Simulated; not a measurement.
Values are calculated unless marked as measured or tabulated.
Species: Ag II. Configuration: [Ar] 3d10 4s2 4p5 4d10 5s1 (not the ground configuration).

Level of theory: scalar-relativistic Kohn-Sham, PW91, spin-polarised, spherical densities, finite nucleus; open shells are filled with parallel spins first (spin-orbit coupling, left out, can overturn this in heavy ions); Fermi nuclear charge, rms radius 4.5454 fm (a radial shooting solver on a logarithmic mesh with Libxc functionals).

Energy parts (eV):
part                       energy
total                 -144611.499
kinetic                150228.716
electron-nucleus      -348885.891
Hartree                 58110.154
exchange-correlation    -4064.478

Orbitals (lengths in bohr, moments of r in powers of bohr; <r^-3> diverges for s and p1/2):
orbital  occ.  eigenvalue (eV)     <r^2>  <r^-3>
1s up       1        -25349.42  0.001308       -
1s down     1        -25349.15  0.001308       -
2s up       1        -3745.691   0.02146       -
2s down     1        -3745.525   0.02146       -
2p up       3        -3361.970   0.01690    3780
2p down     3        -3361.724   0.01690    3780
3s up       1        -699.3331    0.1554       -
3s down     1        -699.0590    0.1553       -
3p up       3        -573.2480    0.1569   675.6
3p down     3        -572.9420    0.1568   675.5
3d up       5        -374.2103    0.1424   92.27
3d down     5        -373.8984    0.1423   92.30
4s up       1        -109.8414    0.9305       -
4s down     1        -108.6375    0.9324       -
4p up       3         -73.0380     1.123   113.9
4p down     2         -71.8905     1.126   113.5
4d up       5         -20.6384     2.078   9.456
4d down     5         -19.6160     2.087   9.397
5s up       1         -13.3970     8.138       -
5s down     0         -12.4500     8.283       -

The highest occupied level is 5s up at -13.397 eV. The electron density at the nucleus is 1.494e+05 e/bohr^3 (large components only).

Cost: the calculation behind this took 0.25 s on one thread (processor not recorded).
